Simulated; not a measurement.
Values are calculated unless marked as measured or tabulated.
Hs IV, configuration [Rn] 5f14 6d4 7s1.

Code: a radial shooting solver on a logarithmic mesh with Libxc functionals. Model: Dirac Kohn-Sham, LDA (Slater exchange, Perdew-Zunger correlation), spin-unpolarised, spherical densities, point nucleus; open shells fill j = l - 1/2 first.

Energy parts (hartree):
part                        energy
total                  -42941.9381
kinetic                 59949.0206
electron-nucleus      -117630.2892
Hartree                 15371.8251
exchange-correlation     -632.4946

Orbitals (lengths in bohr, moments of r in powers of bohr; r(max) is where P^2 peaks):
| orbital | occ. | eigenvalue (hartree) | r(max) | small-component weight |
|---|---|---|---|---|
| 1s1/2 | 2 | -6409.101 | 0.005749 | 1.90e-01 |
| 2s1/2 | 2 | -1280.293 | 0.03697 | 4.63e-02 |
| 2p1/2 | 2 | -1239.190 | 0.02478 | 4.64e-02 |
| 2p3/2 | 4 | -913.6894 | 0.03613 | 3.59e-02 |
| 3s1/2 | 2 | -339.8788 | 0.1060 | 1.62e-02 |
| 3p1/2 | 2 | -321.5557 | 0.09705 | 1.61e-02 |
| 3p3/2 | 4 | -243.4768 | 0.1192 | 1.30e-02 |
| 3d3/2 | 4 | -217.0588 | 0.09031 | 1.29e-02 |
| 3d5/2 | 6 | -203.1676 | 0.09581 | 1.22e-02 |
| 4s1/2 | 2 | -95.60011 | 0.2349 | 6.23e-03 |
| 4p1/2 | 2 | -87.05666 | 0.2298 | 6.12e-03 |
| 4p3/2 | 4 | -65.13577 | 0.2708 | 4.90e-03 |
| 4d3/2 | 4 | -52.44676 | 0.2568 | 4.68e-03 |
| 4d5/2 | 6 | -48.78980 | 0.2675 | 4.43e-03 |
| 4f5/2 | 6 | -32.08229 | 0.2198 | 4.08e-03 |
| 4f7/2 | 8 | -31.02324 | 0.2243 | 3.97e-03 |
| 5s1/2 | 2 | -24.56894 | 0.4705 | 2.31e-03 |
| 5p1/2 | 2 | -20.89651 | 0.4772 | 2.19e-03 |
| 5p3/2 | 4 | -14.78630 | 0.5558 | 1.70e-03 |
| 5d3/2 | 4 | -9.61784 | 0.5785 | 1.46e-03 |
| 5d5/2 | 6 | -8.74136 | 0.6015 | 1.36e-03 |
| 5f5/2 | 6 | -2.78097 | 0.6648 | 9.14e-04 |
| 5f7/2 | 8 | -2.61537 | 0.6786 | 8.74e-04 |
| 6s1/2 | 2 | -4.99149 | 0.9525 | 6.31e-04 |
| 6p1/2 | 2 | -3.76650 | 1.012 | 5.36e-04 |
| 6p3/2 | 4 | -2.62195 | 1.214 | 3.64e-04 |
| 6d3/2 | 4 | -1.29444 | 1.497 | 2.04e-04 |
| 6d5/2 | 0 | -1.20362 | 1.580 | 1.82e-04 |
| 6f5/2 | 0 | -0.39746 | 3.321 | 3.47e-05 |
| 6f7/2 | 0 | -0.39417 | 3.368 | 3.43e-05 |
| 7s1/2 | 1 | -1.23253 | 2.173 | 1.21e-04 |
| 7p1/2 | 0 | -0.94480 | 2.469 | 9.27e-05 |
| 7p3/2 | 0 | -0.77067 | 2.952 | 7.09e-05 |

The highest occupied level is 7s1/2 at -33.539 eV. The density falls to 0.001 e/bohr^3 at r = 3.74 bohr. For comparison, the ionisation energy in NIST's Atomic Spectra Database is 37.7 eV (semi-empirical). In exact Kohn-Sham theory the highest level is minus the ionisation energy, but local and semilocal functionals leave it too shallow, through self-interaction and a potential that decays too fast; potentials with the right tail come closer.

Beside tabulated values, note that spin-unpolarised runs miss the spin-polarisation part of the exchange energy of open shells.

The run behind this needed 0.26 s of wall time on one thread (processor not recorded).
